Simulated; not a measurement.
No III, configuration [Rn] 5f13 7s1 (not the ground configuration).

Calculated with a radial shooting solver on a logarithmic mesh with Libxc functionals: scalar-relativistic Kohn-Sham, LDA (Slater exchange, Perdew-Wang correlation), spin-polarised, spherical densities, finite nucleus; open shells are filled with parallel spins first (spin-orbit coupling, left out, can overturn this in heavy ions); Fermi nuclear charge, rms radius 5.9 fm (estimated from 0.836 A^(1/3) + 0.57 fm).

Energy parts (eV):
| part | energy |
|---|---|
| total | -993848.76 |
| kinetic | 1227687.43 |
| electron-nucleus | -2569077.55 |
| Hartree | 362604.77 |
| exchange-correlation | -15063.42 |

Orbitals (lengths in bohr, moments of r in powers of bohr; <r^-3> diverges for s and p1/2):
orbital  occ.  eigenvalue (eV)  <r^-3>
1s up       1        -149853.2       -
1s down     1        -149853.2       -
2s up       1        -29215.56       -
2s down     1        -29215.54       -
2p up       3        -23274.27   74660
2p down     3        -23274.25   74660
3s up       1        -7624.817       -
3s down     1        -7624.657       -
3p up       3        -6013.188   18870
3p down     3        -6013.018   18870
3d up       5        -4830.910    1885
3d down     5        -4830.770    1885
4s up       1        -2066.880       -
4s down     1        -2066.757       -
4p up       3        -1542.734    5237
4p down     3        -1542.618    5237
4d up       5        -1092.499   486.1
4d down     5        -1092.371   486.1
4f up       7        -642.7324   112.7
4f down     7        -642.5613   112.7
5s up       1        -495.4011       -
5s down     1        -494.9300       -
5p up       3        -325.5544    1385
5p down     3        -324.9837    1386
5d up       5        -169.5851   108.5
5d down     5        -168.9504   108.6
5f up       7         -28.0494   13.86
5f down     6         -27.4166   13.85
6s up       1         -85.4870       -
6s down     1         -84.9320       -
6p up       3         -46.1441   210.1
6p down     3         -45.6313   210.3
7s up       1         -18.7540       -
7s down     0         -17.8216       -

The highest occupied level is 7s up at -18.754 eV. The electron density at the nucleus is 1.629e+07 e/bohr^3 (large components only). Summed over all electrons, <r^2> = 57.49 bohr^2, which gives a Langevin (diamagnetic) susceptibility term of -45.5 x 10^-6 cm^3/mol. The density falls to 0.001 e/bohr^3 at r = 4.03 bohr. The spin density at the nucleus is 550.2 e/bohr^3 (1s 1.7, 2s -0.9, 3s -5.2, 4s 3.6, 5s -16.6, 6s 10.7, 7s 556.9). Spin moment in Bohr magnetons: 2.

Cost: the calculation behind this needed 0.38 s on one thread (processor not recorded).
